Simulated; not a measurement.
Values are calculated unless marked as measured or tabulated.
Problem. Rf6+, configuration [Rn] 5f12 (the NIST ground configuration). Level of theory: Dirac Kohn-Sham, PBE, spin-unpolarised, spherical densities, finite nucleus; open shells are shared between the two j in proportion to 2j + 1; Fermi nuclear charge, rms radius 5.95 fm (estimated from 0.836 A^(1/3) + 0.57 fm) (a radial shooting solver on a logarithmic mesh with Libxc functionals). Some entries of the table are withheld. Estimate them.

orbital,occ.,eigenvalue (eV),<r^2> (bohr^2)
1s1/2,2,-157202.3,0.0001814
2s1/2,2,-30906.80,0.002613
2p1/2,2,-29997.28,0.001736
2p3/2,4,-22805.89,0.002888
3s1/2,2,-8156.524,0.01705
3p1/2,2,-7724.935,0.01506
3p3/2,4,-6015.936,0.02105
3d3/2,4,(1),0.01555
3d5/2,6,(2),0.01710
4s1/2,2,-2281.709,0.07725
4p1/2,2,(3),0.07570
4p3/2,4,(4),0.1007
4d3/2,4,-1283.214,0.09708
4d5/2,6,-1201.514,0.1045
4f5/2,6,-778.0247,0.09251
4f7/2,8,-754.8034,0.09587
5s1/2,2,-601.8879,0.3091
5p1/2,2,-514.7183,(5)
5p3/2,4,-387.7658,(6)
5d3/2,4,-260.1569,0.5083
5d5/2,6,-241.4536,0.5494
6s1/2,2,-151.8163,1.374
6p1/2,2,-123.2048,1.610
6p3/2,4,-99.1833,2.206
5f5/2,5.14286,-96.8574,0.9005
5f7/2,6.85714,-93.5732,0.9438

Solution. 
(1) 3d3/2 eigenvalue (eV): -5338.933
(2) 3d5/2 eigenvalue (eV): -5021.480
(3) 4p1/2 eigenvalue (eV): -2076.875
(4) 4p3/2 eigenvalue (eV): -1604.759
(5) 5p1/2 <r^2> (bohr^2): 0.3258
(6) 5p3/2 <r^2> (bohr^2): 0.4324

Cost: the run behind this took 0.23 s of wall time on one thread (processor not recorded).
